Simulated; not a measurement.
Au58+, 21 electrons, occupied as [Ar] 3d2.75 4f0.25 (fractional occupations, a model configuration).

All-electron calculation, scalar-relativistic Kohn-Sham, r2SCAN, spin-polarised, spherical densities, finite nucleus; open shells are filled with parallel spins first (spin-orbit coupling, left out, can overturn this in heavy ions); meta-GGA in the generalised Kohn-Sham scheme; Fermi nuclear charge, rms radius 5.4371 fm. Program: a radial shooting solver on a logarithmic mesh with Libxc functionals.

Energy parts (eV):
part                      energy
total                 -425528.12
kinetic                485348.17
electron-nucleus      -958437.27
Hartree                 53296.57
exchange-correlation    -5735.59

Orbitals (lengths in bohr, moments of r in powers of bohr; r(max) is where P^2 peaks):
| orbital | occ. | eigenvalue (eV) | <r^4> | <r> | r(max) | <r^2> |
|---|---|---|---|---|---|---|
| 1s up | 1 | -84992.42 | 4.250e-07 | 0.01687 | 0.01042 | 0.0003933 |
| 1s down | 1 | -84992.38 | 4.249e-07 | 0.01687 | 0.01042 | 0.0003933 |
| 2s up | 1 | -18345.06 | 0.00006022 | 0.07067 | 0.05999 | 0.005912 |
| 2s down | 1 | -18323.00 | 0.00006001 | 0.07061 | 0.05996 | 0.005902 |
| 2p up | 3 | -16425.53 | 0.00004840 | 0.06375 | 0.04964 | 0.004959 |
| 2p down | 3 | -16407.93 | 0.00004817 | 0.06367 | 0.04960 | 0.004948 |
| 3s up | 1 | -6979.029 | 0.001769 | 0.1743 | 0.1642 | 0.03467 |
| 3s down | 1 | -6954.547 | 0.001780 | 0.1746 | 0.1643 | 0.03478 |
| 3p up | 3 | -6412.630 | 0.001829 | 0.1732 | 0.1621 | 0.03466 |
| 3p down | 3 | -6387.302 | 0.001842 | 0.1735 | 0.1623 | 0.03479 |
| 3d up | 2.75 | -5897.287 | 0.001255 | 0.1541 | 0.1300 | 0.02745 |
| 3d down | 0 | -5864.321 | 0.001267 | 0.1545 | 0.1302 | 0.02758 |
| 4s up | 0 | -3582.836 | 0.02145 | 0.3332 | 0.3341 | 0.1249 |
| 4s down | 0 | -3558.048 | 0.02157 | 0.3332 | 0.3337 | 0.1251 |
| 4p up | 0 | -3359.118 | 0.02355 | 0.3387 | 0.3406 | 0.1300 |
| 4p down | 0 | -3333.125 | 0.02376 | 0.3390 | 0.3405 | 0.1304 |
| 4d up | 0 | -3151.839 | 0.02146 | 0.3265 | 0.3253 | 0.1220 |
| 4d down | 0 | -3125.340 | 0.02167 | 0.3267 | 0.3245 | 0.1223 |
| 4f up | 0.25 | -3001.664 | 0.01322 | 0.2899 | 0.2551 | 0.09397 |
| 4f down | 0 | -2976.025 | 0.01331 | 0.2900 | 0.2546 | 0.09411 |
| 5f up | 0 | -1904.177 | 0.1303 | 0.5179 | 0.5376 | 0.3049 |

The highest occupied level is 4f up at -3001.7 eV. The configuration is held as typed, so some empty levels lie below it. The spin density at the nucleus is -64.1 e/bohr^3 (1s -6.3, 2s -296.4, 3s 238.6). The density falls to 0.001 e/bohr^3 at r = 0.69 bohr.

The calculation behind this took 0.13 s (wall time) on one thread (processor not recorded).
